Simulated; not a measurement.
Cartesian coordinates in Å:
```
O -1.455 1.688 0.613
Si -1.373 0.098 0.243
O -1.225 -0.164 -1.392
C 0.144 -0.719 0.942
Si 1.697 -0.263 0.033
O 1.589 -0.660 -1.541
Cl 1.930 1.796 0.261
H -0.635 2.185 0.536
H -2.652 -0.471 0.724
H -1.920 0.177 -1.958
H 0.235 -0.457 2.001
H 0.029 -1.807 0.875
H 2.936 -0.863 0.565
H 0.699 -0.540 -1.901
```

The species carries charge 0 and has multiplicity 1.

(1) List the B3LYP/def2-TZVPP orbital energies in eV. (An estimate is asked.)

## Answers

(1) Computed: Occupied: -2762.38, -1800.27, -1800.00, -521.16, -520.68, -520.60, -276.68, -257.15, -196.15, -196.04, -196.04, -144.64, -144.38, -100.02, -99.95, -99.92, -99.73, -99.70, -99.67, -28.18, -27.59, -27.47, -22.54, -19.63, -15.90, -15.23, -14.76, -13.03, -12.22, -11.66, -11.53, -11.17, -10.76, -10.53, -9.93, -9.55, -9.33, -9.19, -9.11, -8.85, -8.31. Lowest empty: -0.05, 0.76, 0.86, 0.99, 1.17, 1.49, 1.96, 2.08.

B3LYP here is the variant with VWN-RPA as its local correlation; programs differ in this.
